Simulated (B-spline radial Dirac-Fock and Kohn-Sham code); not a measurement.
**X-ray scattering factor of Co⁺**

System: the Co⁺ ion in the configuration [Ar] 3d8.

Input of the calculation (task.json; shells as n, l, electrons):

```json
{"items": [{
  "Z": 27,
  "q": 1,
  "cfg": [[1, 0, 2], [2, 0, 2], [2, 1, 6], [3, 0, 2], [3, 1, 6], [3, 2, 8]],
  "A": 59,
  "rrms": 3.7875,
  "do": ["scatter"],
  "s": [0.0, 0.1, 0.12, 0.14, 0.18, 0.21, 0.26, 0.32, 0.39, 0.48, 0.58, 0.71, 0.86, 1.05, 1.29, 1.57, 1.91, 2.33, 2.85, 3.48, 4.24, 5.17, 6.31],
  "pz": [0, 0.1, 0.2, 0.3, 0.4, 0.5, 0.6, 0.8, 1.0, 1.2, 1.4, 1.6, 1.8, 2.0, 2.5, 3.0, 4.0, 5.0, 7.0, 10.0, 15.0, 20.0, 30.0, 40.0, 60.0, 100.0],
  "hv_scatter": [2000, 5000, 8047.8, 10000, 20000, 100000, 500000, 1000000]
}]}
```

Launch: `python xray_run.py task.json out`

Level of theory: Dirac-Fock orbitals of the configuration average with a finite nucleus; an atomic code on a B-spline grid. f₀ is the Fourier transform of the spherical electron density, S the Waller-Hartree incoherent function, and s = sin θ/λ. The electron scattering factor follows from the Mott-Bethe formula f_e = 0.023934 Å⁻¹·(Z − f₀)/s².

| s (Å⁻¹) | f₀ | S | f_e (Å) |
| --- | --- | --- | --- |
| 0 | 26.000 | 0.000 | – |
| 0.1 | 24.645 | 1.572 | 5.636 |
| 0.12 | 24.105 | 2.143 | 4.811 |
| 0.14 | 23.505 | 2.745 | 4.268 |
| 0.18 | 22.176 | 3.977 | 3.563 |
| 0.21 | 21.113 | 4.881 | 3.195 |
| 0.26 | 19.310 | 6.303 | 2.723 |
| 0.32 | 17.217 | 7.862 | 2.287 |
| 0.39 | 15.002 | 9.509 | 1.888 |
| 0.48 | 12.618 | 11.401 | 1.494 |
| 0.58 | 10.592 | 13.223 | 1.167 |
| 0.71 | 8.785 | 15.156 | 0.865 |
| 0.86 | 7.502 | 16.841 | 0.631 |
| 1.05 | 6.521 | 18.374 | 0.445 |
| 1.29 | 5.639 | 19.777 | 0.307 |
| 1.57 | 4.704 | 21.030 | 0.216 |
| 1.91 | 3.661 | 22.183 | 0.153 |
| 2.33 | 2.663 | 23.164 | 0.107 |
| 2.85 | 1.904 | 23.915 | 0.074 |
| 3.48 | 1.450 | 24.465 | 0.050 |
| 4.24 | 1.194 | 24.902 | 0.034 |
| 5.17 | 1.001 | 25.278 | 0.023 |
| 6.31 | 0.801 | 25.581 | 0.016 |

f₀ starts at the number of electrons, 26, and has fallen to half at s ≈ 0.47 Å⁻¹. The sum of ⟨r²⟩ over the electrons is 19.74 bohr². For an ion f_e diverges as s goes to zero, because of the net charge.
